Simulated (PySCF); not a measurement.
**Md(87+) (mendelevium, charge +87): Hartree-Fock from Schrödinger to Dirac-Coulomb**

Occupied: 1s1/2, 2s1/2, 2p1/2, 2p3/2, 3s1/2, 3p1/2. Hartree-Fock calculated with PySCF 2.14 in an even-tempered Gaussian basis (19 s from 17 bohr⁻², ratio 2.3; 17 p from 21 bohr⁻², ratio 2.3), Gaussian nucleus throughout. NR is non-relativistic, sf-X2C the spin-free one-electron X2C Hamiltonian, X2C adds the bare one-electron spin-orbit term, X2C-SNSO screens it by Boettger's factors, DC is four-component Dirac-Coulomb, and the Gaunt term is added at first order (total energies over the DC spinors, levels after relaxing the spinors in that mean field). QED terms are absent. Levels marked empty are virtual spinors of this ion; the basis has s and p functions only, so 3d, which can lie below the n = 4 levels, is absent.

```csv
Hamiltonian,E (hartree),E − E(DC) (hartree),CPU seconds
X2C,-24906.0443,13.1336,0.64
X2C-SNSO,-24897.1425,22.0354,0.64
DC,-24919.1779,0.0000,36
DC+Gaunt,-24873.4212,45.7566,60
```

| level (eV) | X2C | X2C-SNSO | DC | DC+Gaunt |
| --- | --- | --- | --- | --- |
| 1s1/2 | -155346.1 | -155353.8 | -155622.8 | -154906.7 |
| 2s1/2 | -37123.7 | -37126.2 | -37175.0 | -37084.3 |
| 2p1/2 | -36425.6 | -36288.6 | -36339.8 | -36189.5 |
| 2p3/2 | -29953.0 | -29982.2 | -30010.0 | -29927.0 |
| 3s1/2 | -14874.8 | -14875.6 | -14887.6 | -14864.2 |
| 3p1/2 | -14623.5 | -14587.6 | -14601.5 | -14562.7 |
| 3p3/2 (empty) | -12684.4 | -12692.7 | -12699.1 | -12677.8 |
| 4s1/2 (empty) | -7769.3 | -7769.5 | -7774.0 | -7765.1 |

```
interval (eV)   X2C  X2C-SNSO    DC  DC+Gaunt
2p3/2 − 2p1/2  6473      6306  6330      6263
```

Weight of the small component: 1s1/2 0.159, 2s1/2 0.0389, 2p1/2 0.0390, 2p3/2 0.0318, 3s1/2 0.0152, 3p1/2 0.0151, 3p3/2 0.0131, 4s1/2 0.00779.

Koopmans' value for the highest occupied level at DC+Gaunt: 14562.7 eV, against an ionisation energy of 14560 ± 250 eV (theoretical estimate listed by NIST; NIST Atomic Spectra Database, ionization energies); the former lacks relaxation, correlation, QED and recoil.

The whole ladder took 110 s of wall time on 1 thread of Neoverse-N1 (shared host), launched as `OMP_NUM_THREADS=1 python relrun2.py TASK.json OUT` (a driver that calls PySCF for each Hamiltonian).
